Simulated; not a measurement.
Starting geometry of a relaxation: Cl2H4O2Si2 (intended: SMILES O[Si@H](Cl)O[SiH2]Cl), all coordinates scaled by 1.40.

```xyz
10

O     -2.0738     0.2834     1.7529
Si    -1.5945    -0.2988    -0.5314
Cl    -0.8576    -3.1375    -0.7224
O      0.1352     1.1307    -1.4289
Si     2.1188     0.8408    -0.0809
Cl     3.8445    -1.2003    -1.2875
H     -3.1206    -0.5505     2.1141
H     -3.3028    -0.0168    -1.6449
H      3.1518     2.6207    -0.0429
H      1.6990     0.3283     1.8720
```
Charge 0, spin multiplicity 1.

The numbers are results of PBE0/def2-TZVP, restricted, not measurements.

After 17 energy evaluations the energy has fallen by 487.1 kcal/mol and the intended bonds are there. Against the start: Newly counted as bonds: O1–Si2 (2.41 → 1.63 Å), O1–H7 (1.39 → 0.96 Å), Si2–Cl3 (2.94 → 2.05 Å), Si2–O4 (2.42 → 1.62 Å), Si2–H8 (2.06 → 1.47 Å), O4–Si5 (2.42 → 1.63 Å), Si5–Cl6 (2.93 → 2.05 Å), Si5–H9 (2.06 → 1.48 Å) and likewise Si5–H10 (1.48 Å at the end). The end point (C1): very flat minimum (lowest mode 4i cm⁻¹; its symmetry is not resolved).

Final geometry:
Bonds (Å): O1–Si2 1.628, O1–H7 0.958, Si2–Cl3 2.051, Si2–O4 1.615, Si2–H8 1.469, O4–Si5 1.629, Si5–Cl6 2.046, Si5–H9 1.475, Si5–H10 1.478; angles (°): Si2–O1–H7 118.5, O1–Si2–Cl3 109.2, O1–Si2–O4 107.8, O1–Si2–H8 112.9, Cl3–Si2–O4 110.9, Cl3–Si2–H8 107.9, O4–Si2–H8 108.2, Si2–O4–Si5 149.1, O4–Si5–Cl6 109.8, O4–Si5–H9 108.1, O4–Si5–H10 110.7, Cl6–Si5–H9 107.9, Cl6–Si5–H10 107.7, H9–Si5–H10 112.6.

Bonds are judged by distance (1.2 times the sum of covalent radii, 1.32 for bridging hydrogen, 1.5 where pieces are held stiffly; atoms across a flat four-ring of two O, N, S or halogen bridges, and doubly bridged s-block atoms, are not joined).
